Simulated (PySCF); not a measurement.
Species: SiH2Me(nBu), C5H14Si.
Bonds: Si1–C4, Si1–C8, C8–C9, C9–C10, C10–C11. Hydrogens: H2, H3 on Si1; H5, H6, H7 on C4; H12, H13 on C8; H14, H15 on C9; H16, H17 on C10; H18, H19, H20 on C11.

Method: PySCF, delta-SCF UKS SCAN, pcX-2 on the ionised atom, pcseg-1 elsewhere, spin-free X2C. These are vertical core ionisation energies against the vacuum level, from separate self-consistent calculations with and without the core hole.

Some binding energies are withheld.

```csv
atom(s),bonded to,level,binding energy (eV)
C4,3 H and Si,C 1s,290.10
C8,"C, 2 H and Si",C 1s,289.88
C9,2 C and 2 H,C 1s,?
C10,2 C and 2 H,C 1s,290.39
C11,C and 3 H,C 1s,?
Si1,2 C and 2 H,Si 1s,?
Si1,2 C and 2 H,Si 2p3/2,106.12
```

(1) Fill in C 1s for C9.

(2) Fill in C 1s for C11.

(3) What is the Si 1s binding energy of Si1?

Results:

(1) 290.40 eV (carbon bonded to 2 C and 2 H). The nearest listed C 1s value is that of C10; the shift against it is +0.01 eV.

(2) 290.45 eV (carbon bonded to C and 3 H). The nearest listed C 1s value is that of C10; the shift against it is +0.06 eV.

(3) 1845.90 eV (silicon bonded to 2 C and 2 H).

Lowest listed C 1s: C8, bonded to C, 2 H and Si. Highest, 0.57 eV above it: C11, bonded to C and 3 H. The values 290.39 and 290.40 eV lie too close for their order to be trusted.

Task: Which photon energy gives electrons from C 1s of C9 a kinetic energy of 50 eV, and what is their de Broglie wavelength?

Result: hν = 290.40 + 50 = 340.40 eV, recoil neglected; λ = 12.264 Å/√(E/eV) = 1.73 Å.

The 2p values aren't plain energy differences: one relaxed spin-free 2p hole is combined with a matrix within the shell (ground-state 2p orbital-energy differences and spin–orbit coupling). 2p3/2, the mean of its two sublevels, lies a third of the splitting below the shell's mean and 2p1/2 two thirds above it; the statistical areas are 2:1. 2p1/2 minus 2p3/2 (ligand field included): Si 0.62 eV. Geometry: PBE0-D3(BJ)/def2-SVP, one conformer, isolated molecule.

Run time: the PySCF run behind this (20 atoms in its input) took 2.4 min of wall time on one thread of AMD EPYC, with a peak memory of 0.79 GiB. The host was shared with other jobs.
